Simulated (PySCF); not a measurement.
**`[NH2+]=C/C=C\C=C(/N)O`, [C$_{5}$H$_{9}$N$_{2}$O]+, charge +1**

Molfile (atoms numbered from 1):
```
C5H9N2O
     RDKit          3D

 17 16  0  0  0  0  0  0  0  0999 V2000
   -2.1175   -0.2365   -1.8313 N   0  0  0  0  0  0  0  0  0  0  0  0
   -2.0545   -0.2532   -0.4920 C   0  0  0  0  0  0  0  0  0  0  0  0
   -3.1734   -0.4018    0.2004 O   0  0  0  0  0  0  0  0  0  0  0  0
   -0.8827   -0.1233    0.2826 C   0  0  0  0  0  0  0  0  0  0  0  0
    0.4008   -0.0023   -0.2295 C   0  0  0  0  0  0  0  0  0  0  0  0
    1.6226    0.1355    0.4609 C   0  0  0  0  0  0  0  0  0  0  0  0
    1.7450    0.1923    1.8420 C   0  0  0  0  0  0  0  0  0  0  0  0
    2.8912    0.3213    2.5073 N   0  0  0  0  0  0  0  0  0  0  0  0
   -2.9932   -0.3562   -2.3329 H   0  0  0  0  0  0  0  0  0  0  0  0
   -1.2845   -0.1035   -2.3958 H   0  0  0  0  0  0  0  0  0  0  0  0
   -3.9823   -0.4651   -0.3411 H   0  0  0  0  0  0  0  0  0  0  0  0
   -1.0719   -0.1353    1.3585 H   0  0  0  0  0  0  0  0  0  0  0  0
    0.5175   -0.0170   -1.3218 H   0  0  0  0  0  0  0  0  0  0  0  0
    2.5336    0.2032   -0.1428 H   0  0  0  0  0  0  0  0  0  0  0  0
    0.8559    0.1321    2.4800 H   0  0  0  0  0  0  0  0  0  0  0  0
    3.7847    0.3852    2.0227 H   0  0  0  0  0  0  0  0  0  0  0  0
    2.9103    0.3581    3.5227 H   0  0  0  0  0  0  0  0  0  0  0  0
  1  2  1  0
  2  3  1  0
  2  4  2  0
  4  5  1  0
  5  6  2  0
  6  7  1  0
  7  8  2  0
  1  9  1  0
  1 10  1  0
  3 11  1  0
  4 12  1  0
  5 13  1  0
  6 14  1  0
  7 15  1  0
  8 16  1  0
  8 17  1  0
M  CHG  1   8   1
M  END
```

Theory: PySCF, UKS B3LYP/def2-SV(P) four-point reorganisation energy, gas phase. Geometry: B3LYP/def2-SV(P).

Q: What is the inner reorganisation energy for electron transfer, with the electron affinity?

A: λ = 0.510 (surface of the reduced species) + 0.538 (surface of the starting species) = 1.048 eV. The electron affinity is 4.17 eV vertical and 4.68 eV adiabatic without zero-point energy; at the relaxed geometry of the reduced species the two energies differ by 5.22 eV. Largest bond changes: C7–N8 1.331 → 1.390 Å, N1–C2 1.341 → 1.399 Å, C2–O3 1.324 → 1.365 Å, C2–C4 1.411 → 1.371 Å, C4–C5 1.387 → 1.423 Å. ⟨S²⟩ of the relaxed reduced species 0.784.

A run of the PySCF calculation behind this (17 atoms in its input) took 4.4 s (wall time) on one thread of Arm Neoverse V2, with a peak memory of 0.59 GiB. The host was shared with other jobs, which can slow a run.
